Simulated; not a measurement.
Values are calculated unless marked as measured or tabulated.
Ionisation ladder of iridium, from Ir I to Ir IX. Each ion is in the ground configuration listed by NIST, and IE = E(next ion) - E(this ion). Level of theory: scalar-relativistic Kohn-Sham, r2SCAN, spin-polarised, spherical densities, finite nucleus; open shells are filled with parallel spins first (spin-orbit coupling, left out, can overturn this in heavy ions); meta-GGA in the generalised Kohn-Sham scheme; Fermi nuclear charge, rms radius 5.4032 fm (a radial shooting solver on a logarithmic mesh with Libxc functionals).

| species | configuration | E (hartree) | IE, Delta-SCF (eV) | -e(HOMO) (eV) | HOMO | <r> HOMO (bohr) | IE, NIST (eV) | kind | error (eV) |
|---|---|---|---|---|---|---|---|---|---|
| Ir I | [Xe] 4f14 5d7 6s2 | -17826.1453 | 8.820 | 5.973 | 5d down | 1.75 | 8.967 | exp. | -0.147 |
| Ir II | [Xe] 4f14 5d7 6s1 | -17825.8211 | 18.163 | 13.690 | 5d down | 1.66 | 17.0 | semi-emp. | +1.163 |
| Ir III | [Xe] 4f14 5d7 | -17825.1536 | 28.707 | 22.965 | 5d down | 1.62 | 28 | theory | +0.707 |
| Ir IV | [Xe] 4f14 5d6 | -17824.0987 | 40.686 | 34.611 | 5d down | 1.54 | 40 | theory | +0.686 |
| Ir V | [Xe] 4f14 5d5 | -17822.6035 | 59.655 | 52.601 | 5d up | 1.47 | 57 | theory | +2.655 |
| Ir VI | [Xe] 4f14 5d4 | -17820.4112 | 74.265 | 66.867 | 5d up | 1.42 | 72 | theory | +2.265 |
| Ir VII | [Xe] 4f14 5d3 | -17817.6821 | 89.509 | 81.817 | 5d up | 1.37 | 89 | theory | +0.509 |
| Ir VIII | [Xe] 4f14 5d2 | -17814.3926 | 105.28 | 97.353 | 5d up | 1.33 | 105 | theory | +0.3 |
| Ir IX | [Xe] 4f14 5d1 | -17810.5237 | 121.38 | 113.34 | 5d up | 1.30 | 123 | semi-emp. | -1.3 |

Reference values: NIST Atomic Spectra Database (exp. = measured, semi-emp. = semi-empirical, theory = theoretical value adopted there). Errors are taken from the NIST values before rounding. The ionisation energy per charge of the ion left behind rises most, in proportion, at Ir V ([Xe] 4f14 5d5), from 10.171 to 11.931 eV. Against the entries that are not theoretical the mean signed error is +1.4 % and the largest +6.8 %. Open shells are spherical and high-spin; term and fine-structure splittings are not resolved. Spin-orbit splitting is averaged out at the scalar-relativistic level.

Run times: 10 timed runs behind this took 0.34 to 5.3 s of wall time each (median 0.37 s), on one thread (processor not recorded).
